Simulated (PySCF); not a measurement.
## Ions at one geometry of [Tl(NCS)2]+

PySCF 2.14.0, RKS PBE0, Tl def2-SVP with ECP60, N def2-SVP, C def2-SVP, S def2-SVP; non-relativistic Hamiltonian with scalar-relativistic core potentials where named; density fitting; no spin-orbit coupling; singlets restricted, open shells unrestricted. The geometry is relaxed for charge +1, singlet, vacuum:

```xyz
7

Tl    0.0000    0.0000    1.0619
N     2.0189    0.0000    1.4166
C     2.9223    0.0000    0.5804
S     4.1892    0.0000   -0.3131
N    -2.0189    0.0000    1.4166
C    -2.9223    0.0000    0.5804
S    -4.1892    0.0000   -0.3131
```

Energies count from the relaxed state; an electron taken off or put on is at rest in vacuum. Charges and spins are Mulliken's.

```tsv
state	energy (eV)	spin squared	charge on Tl1 (e)	spin on Tl1 (e)	dipole about the centre of mass (D)
charge +1, singlet, vacuum	0.00	0.00	0.98	0.00	2.26
charge +2, doublet, vacuum	13.74	0.78	1.14	-0.06	4.69
```

Q: What does the state charge 0, doublet, vacuum give?

A: energy (eV) -7.43, spin squared 0.76, charge on Tl1 (e) 0.66, spin on Tl1 (e) 0.41, dipole about the centre of mass (D) 0.24.

With an electron taken off (doublet) the charges change, summed by element, by Tl +0.15 e, N +0.18 e, C +0.06 e, S +0.61 e. The vertical ionisation energy is 13.74 eV, against −ε(HOMO) = 12.08 eV of the relaxed state. The level lies 1.7 eV too high, as is usual for semilocal functionals and global hybrids, which keep a self-interaction error.

With an electron put on (doublet) the charges change, summed by element, by Tl -0.33 e, N -0.08 e, C -0.07 e, S -0.53 e. The vertical electron affinity is 7.43 eV, against −ε(LUMO) = 9.11 eV of the relaxed state.

Open shells may have lower solutions than those found.

Cost: 4 timed runs behind this (inputs of 7 atoms) took 4.2 s to 2 min of wall time each, on 2 threads of Arm Neoverse V2. The hosts were shared with other jobs, which can slow a run.
